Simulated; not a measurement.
**Molecular dynamics of C2H5BN2S**

input.yaml

```yaml
crystal:
  periodic: [false, false, false]
  atoms:
    - { symbol: "N", position_ang: [-0.37195, -1.764063, 0.736223] }
    - { symbol: B, position_ang: [0.122091, -0.518232, 0.39793] }
    - { symbol: "N", position_ang: [1.233302, 0.395685, 0.867055] }
    - { symbol: C, position_ang: [0.784242, 1.267897, -0.186487] }
    - { symbol: C, position_ang: [-0.182316, 0.518637, -0.758298] }
    - { symbol: S, position_ang: [-1.023326, 0.808962, -2.315159] }
    - { symbol: H, position_ang: [-1.036704, -2.215399, 0.121804] }
    - { symbol: H, position_ang: [-0.009091, -2.346722, 1.467769] }
    - { symbol: H, position_ang: [1.604719, 0.712911, 1.758289] }
    - { symbol: H, position_ang: [1.220996, 2.275359, -0.417746] }
    - { symbol: H, position_ang: [-2.200159, 1.25984, -1.723543] }
basis:
  gaussian: { orbitals: "6-31G" }
hamiltonian:
  xc: pbe0
md:
  timestep: 0.5
  n_steps: 250
  ensemble: nve
  temperature: 500.0
  initial_velocities: maxwell_boltzmann
  seed: 10212
  masses: [{ species: H, mass: 10.0 }]
scf:
  lower_state_search: "off"
```

Run as:

```bash
$ dft run input.yaml --threads 1 --pin off --max-ram 2048MiB --backend cpu --events-out ev --progress --plain --runs-dir out
```

It goes on from the last frame of an earlier run, with new velocities.

Output, in part (one step line in 5, the closing report, with atoms numbered from 0):

```
md step     0: t =     0.00 fs  T =   500.0 K  F+E_penalty+E_count = -16633.32322255 eV  E_kin = 0.581670 eV  conserved = -16632.74155255 eV  (16 SCF iters)
md step     5: t =     2.50 fs  T =   390.4 K  F+E_penalty+E_count = -16633.19531918 eV  E_kin = 0.454207 eV  conserved = -16632.74111199 eV  (19 SCF iters)
md step    10: t =     5.00 fs  T =   291.5 K  F+E_penalty+E_count = -16633.07992686 eV  E_kin = 0.339102 eV  conserved = -16632.74082505 eV  (15 SCF iters)
md step    15: t =     7.50 fs  T =   293.6 K  F+E_penalty+E_count = -16633.08255431 eV  E_kin = 0.341608 eV  conserved = -16632.74094631 eV  (20 SCF iters)
md step    20: t =    10.00 fs  T =   360.5 K  F+E_penalty+E_count = -16633.16065576 eV  E_kin = 0.419363 eV  conserved = -16632.74129286 eV  (20 SCF iters)
md step    25: t =    12.50 fs  T =   388.9 K  F+E_penalty+E_count = -16633.19386475 eV  E_kin = 0.452459 eV  conserved = -16632.74140614 eV  (21 SCF iters)
md step    30: t =    15.00 fs  T =   349.3 K  F+E_penalty+E_count = -16633.14747392 eV  E_kin = 0.406331 eV  conserved = -16632.74114299 eV  (21 SCF iters)
md step    35: t =    17.50 fs  T =   318.7 K  F+E_penalty+E_count = -16633.11172502 eV  E_kin = 0.370714 eV  conserved = -16632.74101059 eV  (21 SCF iters)
md step    40: t =    20.00 fs  T =   339.4 K  F+E_penalty+E_count = -16633.13596570 eV  E_kin = 0.394815 eV  conserved = -16632.74115074 eV  (20 SCF iters)
md step    45: t =    22.50 fs  T =   374.4 K  F+E_penalty+E_count = -16633.17679456 eV  E_kin = 0.435537 eV  conserved = -16632.74125729 eV  (20 SCF iters)
md step    50: t =    25.00 fs  T =   382.8 K  F+E_penalty+E_count = -16633.18670608 eV  E_kin = 0.445348 eV  conserved = -16632.74135783 eV  (20 SCF iters)
md step    55: t =    27.50 fs  T =   339.9 K  F+E_penalty+E_count = -16633.13658885 eV  E_kin = 0.395386 eV  conserved = -16632.74120298 eV  (20 SCF iters)
md step    60: t =    30.00 fs  T =   289.6 K  F+E_penalty+E_count = -16633.07795317 eV  E_kin = 0.336950 eV  conserved = -16632.74100270 eV  (20 SCF iters)
md step    65: t =    32.50 fs  T =   290.7 K  F+E_penalty+E_count = -16633.07924435 eV  E_kin = 0.338208 eV  conserved = -16632.74103660 eV  (20 SCF iters)
md step    70: t =    35.00 fs  T =   333.3 K  F+E_penalty+E_count = -16633.12897788 eV  E_kin = 0.387749 eV  conserved = -16632.74122840 eV  (20 SCF iters)
md step    75: t =    37.50 fs  T =   354.9 K  F+E_penalty+E_count = -16633.15431191 eV  E_kin = 0.412925 eV  conserved = -16632.74138674 eV  (20 SCF iters)
md step    80: t =    40.00 fs  T =   308.3 K  F+E_penalty+E_count = -16633.09996113 eV  E_kin = 0.358711 eV  conserved = -16632.74124970 eV  (20 SCF iters)
md step    85: t =    42.50 fs  T =   237.4 K  F+E_penalty+E_count = -16633.01707515 eV  E_kin = 0.276138 eV  conserved = -16632.74093758 eV  (20 SCF iters)
md step    90: t =    45.00 fs  T =   232.2 K  F+E_penalty+E_count = -16633.01111172 eV  E_kin = 0.270159 eV  conserved = -16632.74095284 eV  (20 SCF iters)
md step    95: t =    47.50 fs  T =   291.5 K  F+E_penalty+E_count = -16633.08034268 eV  E_kin = 0.339141 eV  conserved = -16632.74120145 eV  (20 SCF iters)
md step   100: t =    50.00 fs  T =   338.1 K  F+E_penalty+E_count = -16633.13472632 eV  E_kin = 0.393343 eV  conserved = -16632.74138344 eV  (20 SCF iters)
md step   105: t =    52.50 fs  T =   315.0 K  F+E_penalty+E_count = -16633.10781069 eV  E_kin = 0.366489 eV  conserved = -16632.74132143 eV  (20 SCF iters)
md step   110: t =    55.00 fs  T =   247.5 K  F+E_penalty+E_count = -16633.02892064 eV  E_kin = 0.287923 eV  conserved = -16632.74099737 eV  (21 SCF iters)
md step   115: t =    57.50 fs  T =   233.6 K  F+E_penalty+E_count = -16633.01263311 eV  E_kin = 0.271766 eV  conserved = -16632.74086746 eV  (15 SCF iters)
md step   120: t =    60.00 fs  T =   310.4 K  F+E_penalty+E_count = -16633.10231780 eV  E_kin = 0.361151 eV  conserved = -16632.74116715 eV  (20 SCF iters)
md step   125: t =    62.50 fs  T =   390.9 K  F+E_penalty+E_count = -16633.19615993 eV  E_kin = 0.454715 eV  conserved = -16632.74144530 eV  (20 SCF iters)
md step   130: t =    65.00 fs  T =   388.6 K  F+E_penalty+E_count = -16633.19353650 eV  E_kin = 0.452130 eV  conserved = -16632.74140669 eV  (20 SCF iters)
md step   135: t =    67.50 fs  T =   315.8 K  F+E_penalty+E_count = -16633.10843953 eV  E_kin = 0.367327 eV  conserved = -16632.74111284 eV  (20 SCF iters)
md step   140: t =    70.00 fs  T =   264.9 K  F+E_penalty+E_count = -16633.04904884 eV  E_kin = 0.308141 eV  conserved = -16632.74090807 eV  (20 SCF iters)
md step   145: t =    72.50 fs  T =   291.5 K  F+E_penalty+E_count = -16633.08032097 eV  E_kin = 0.339107 eV  conserved = -16632.74121350 eV  (20 SCF iters)
md step   150: t =    75.00 fs  T =   311.3 K  F+E_penalty+E_count = -16633.10358720 eV  E_kin = 0.362148 eV  conserved = -16632.74143881 eV  (20 SCF iters)
md step   155: t =    77.50 fs  T =   255.1 K  F+E_penalty+E_count = -16633.03802892 eV  E_kin = 0.296787 eV  conserved = -16632.74124202 eV  (20 SCF iters)
md step   160: t =    80.00 fs  T =   176.3 K  F+E_penalty+E_count = -16632.94606407 eV  E_kin = 0.205088 eV  conserved = -16632.74097649 eV  (20 SCF iters)
md step   165: t =    82.50 fs  T =   158.9 K  F+E_penalty+E_count = -16632.92577168 eV  E_kin = 0.184876 eV  conserved = -16632.74089536 eV  (14 SCF iters)
md step   170: t =    85.00 fs  T =   226.4 K  F+E_penalty+E_count = -16633.00448656 eV  E_kin = 0.263359 eV  conserved = -16632.74112727 eV  (20 SCF iters)
md step   175: t =    87.50 fs  T =   304.4 K  F+E_penalty+E_count = -16633.09560193 eV  E_kin = 0.354117 eV  conserved = -16632.74148473 eV  (20 SCF iters)
md step   180: t =    90.00 fs  T =   292.2 K  F+E_penalty+E_count = -16633.08128541 eV  E_kin = 0.339881 eV  conserved = -16632.74140417 eV  (20 SCF iters)
md step   185: t =    92.50 fs  T =   225.4 K  F+E_penalty+E_count = -16633.00309686 eV  E_kin = 0.262192 eV  conserved = -16632.74090515 eV  (21 SCF iters)
md step   190: t =    95.00 fs  T =   240.8 K  F+E_penalty+E_count = -16633.02118631 eV  E_kin = 0.280142 eV  conserved = -16632.74104446 eV  (21 SCF iters)
md step   195: t =    97.50 fs  T =   305.4 K  F+E_penalty+E_count = -16633.09666644 eV  E_kin = 0.355247 eV  conserved = -16632.74141967 eV  (20 SCF iters)
md step   200: t =   100.00 fs  T =   307.1 K  F+E_penalty+E_count = -16633.09858211 eV  E_kin = 0.357215 eV  conserved = -16632.74136685 eV  (20 SCF iters)
md step   205: t =   102.50 fs  T =   245.2 K  F+E_penalty+E_count = -16633.02639846 eV  E_kin = 0.285211 eV  conserved = -16632.74118776 eV  (21 SCF iters)
md step   210: t =   105.00 fs  T =   177.8 K  F+E_penalty+E_count = -16632.94781068 eV  E_kin = 0.206869 eV  conserved = -16632.74094147 eV  (21 SCF iters)
md step   215: t =   107.50 fs  T =   180.0 K  F+E_penalty+E_count = -16632.95023165 eV  E_kin = 0.209354 eV  conserved = -16632.74087745 eV  (20 SCF iters)
md step   220: t =   110.00 fs  T =   267.4 K  F+E_penalty+E_count = -16633.05221280 eV  E_kin = 0.311056 eV  conserved = -16632.74115705 eV  (20 SCF iters)
md step   225: t =   112.50 fs  T =   355.1 K  F+E_penalty+E_count = -16633.15458579 eV  E_kin = 0.413136 eV  conserved = -16632.74144942 eV  (20 SCF iters)
md step   230: t =   115.00 fs  T =   356.0 K  F+E_penalty+E_count = -16633.15548003 eV  E_kin = 0.414097 eV  conserved = -16632.74138325 eV  (20 SCF iters)
md step   235: t =   117.50 fs  T =   290.8 K  F+E_penalty+E_count = -16633.07936873 eV  E_kin = 0.338305 eV  conserved = -16632.74106373 eV  (20 SCF iters)
md step   240: t =   120.00 fs  T =   257.3 K  F+E_penalty+E_count = -16633.04027453 eV  E_kin = 0.299350 eV  conserved = -16632.74092438 eV  (20 SCF iters)
md step   245: t =   122.50 fs  T =   297.1 K  F+E_penalty+E_count = -16633.08682668 eV  E_kin = 0.345652 eV  conserved = -16632.74117467 eV  (20 SCF iters)
md step   250: t =   125.00 fs  T =   336.5 K  F+E_penalty+E_count = -16633.13284086 eV  E_kin = 0.391411 eV  conserved = -16632.74142970 eV  (20 SCF iters)
Total energy: -16633.13286363 eV, -611.2563583960 hartree
Atom 0 at    -0.351582    -1.672988     0.712279 Å, force    -0.306824    -0.736094    -0.407799 eV/Å
Atom 1 at    -0.000801    -0.368957     0.461415 Å, force    -0.203529     1.361854     0.128221 eV/Å
Atom 2 at     0.937451     0.583075     1.161051 Å, force    -0.421656    -0.150179    -0.870479 eV/Å
Atom 3 at     0.882060     1.330257    -0.098942 Å, force    -0.528378     0.039669    -0.344605 eV/Å
Atom 4 at    -0.178412     0.736244    -0.687464 Å, force    -0.940930    -1.029228    -0.615732 eV/Å
Atom 5 at    -1.066274     0.922028    -2.314179 Å, force     1.768386     0.437909     0.500133 eV/Å
Atom 6 at    -1.039999    -2.118028     0.130747 Å, force    -0.125821    -0.089015    -0.227726 eV/Å
Atom 7 at     0.053065    -2.315288     1.368696 Å, force     0.163261     0.224907     0.416529 eV/Å
Atom 8 at     1.832087     0.247759     1.432356 Å, force     1.157086    -0.153053     0.674255 eV/Å
Atom 9 at     1.546769     2.101408    -0.437789 Å, force     0.333357     0.394123     0.223903 eV/Å
Atom 10 at    -2.277932     0.519967    -1.927698 Å, force    -0.894952    -0.300893     0.523299 eV/Å
Dipole moment:     0.125524    -0.707859     0.241047 e Å
```

The run went to its last step. The conserved energy stayed within 0.067 meV per atom of its start (net change 0.011 meV per atom), so the integration is sound. The temperature averaged 0.55 of the 500 K drawn at the start: a run that starts near a minimum puts about half its kinetic energy into the potential. A run of 0.12 ps of so small a system gives no equilibrium averages. Limits of this set-up: no polarisation functions.

The same pairs are bonded in the first frame and the last. Pairs count as bonded within 1.25 times the sum of covalent radii (0.12 Å more for H–H).

Last frame:

```xyz
11
Properties=species:S:1:pos:R:3
N -0.352 -1.673 0.712
B -0.001 -0.369 0.461
N 0.938 0.583 1.161
C 0.882 1.330 -0.099
C -0.178 0.736 -0.688
S -1.066 0.922 -2.314
H -1.040 -2.118 0.131
H 0.053 -2.315 1.369
H 1.832 0.248 1.432
H 1.547 2.101 -0.438
H -2.278 0.520 -1.928
```

The run took 11 min on 1 thread of Arm Neoverse V2, with other jobs on the host, peak memory 0.14 GiB.
